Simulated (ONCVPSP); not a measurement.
## No (Z = 102), ONCV: configuration errors across variants

* Element: No (Z = 102)
* Generator: ONCVPSP 4.0.1
* Type: optimised norm-conserving Vanderbilt (ONCV)
* Functional: PBE
* Relativity: scalar-relativistic
* Frozen core: [Xe] 4f14 5d10 6s2
* Valence charge: 22
* Reference configuration: 5f14 6p6 7s2
* Partial waves: 7s: rc 2.60 bohr, ncon 5, nbas 9, qcut 2.8 1/bohr, 1 projector; 6p: rc 2.40 bohr, ncon 4, nbas 8, qcut 5.8 1/bohr, 2 projectors, debl 2.3 Ha; d scattering state at 0.14 Ha: rc 1.95 bohr, ncon 3, nbas 7, qcut 4.4 1/bohr, 2 projectors, debl 1.6 Ha; 5f: rc 1.25 bohr, ncon 4, nbas 8, qcut 12.4 1/bohr, local
* Local potential: the f channel
* Core correction: Teter function, fcfact 3.75, rcfact 1.2

In the d channel the program set the typed energies aside and used 0.050, 1.650 Ha.

All-electron excitation energies from the reference (eV): (1) 5f14 6p6 7s1 6.885; (2) 5f14 6p6 7s0 19.825; (3) 5f13 6p6 7s0 48.537; (4) 5f14 6p6 7s0 7p2 7.446.

2 further variants failed, have other tests or too few solved ones, and are left out.

A true bound ghost makes a file unfit for plane-wave use even where its test errors are small: the radial tests pick states by their node count and pass the ghost by.

Errors AE − PS in meV (a dash: test not solved or not reliable):

```
      change   (1)  (2)   (3)  (4)  bound ghosts  GHOST(+) flags above zero
        base  -4.5  -21  +178  -20          s, p                          d
f: qcut 11.2  -4.4  -18  +192  -20          s, p                          d
f: qcut 13.3  -4.3  -21  +180  -19          s, p                          d
f: qcut 14.6  -4.1  -20  +181  -19          s, p                          d
f: qcut 16.2  -3.9  -20  +183  -18          s, p                          d
```

Question: Give the same row for: f: qcut 10.

Answer: -5.1, -20, +179, -13; bound ghosts: s; GHOST(+) flags above zero: p, d.

Time and hardware: 6 timed runs behind this needed 3.9 to 4.2 s of wall time each (median 4 s), on one thread (processor not recorded).
